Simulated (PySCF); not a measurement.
FLi, charge +1, doublet, at a GFN2-xTB geometry (such geometries of metal compounds can be far from the true shape) (a state made from the parent by changing its charge; the spin is typed, not shown lowest).

PySCF was given this input:
```python
from pyscf import gto, scf, dft

mol = gto.Mole()
mol.atom = '''
    Li   -0.00000000   -0.00000000   -1.65974449
    F     0.00000000    0.00000000    0.55324816
'''
mol.basis = 'def2-svp'
mol.charge = 1
mol.spin = 1
mol.verbose = 4
mol.build()

mf = dft.UKS(mol)
mf.xc = 'pbe'
mf.kernel()
```

Problem. What number of basis functions does PBE/def2-SVP (PySCF) give?

Solution. 23

Problem. What is the computed total energy (PBE/def2-SVP)?

Solution. -106.8082 Eh

Problem. What is the computed HOMO energy (PBE/def2-SVP)?

Solution. -16.38 eV

Problem. What is the computed Mulliken (on the basis functions themselves) charges in atom order (PBE/def2-SVP)?

Solution. Li1 0.92, F2 0.08

Problem. Estimate the <S^2> that PBE/def2-SVP returns for this input.

Solution. 0.751

These values belong to the state on which the SCF converged, which isn't shown to be the lowest.
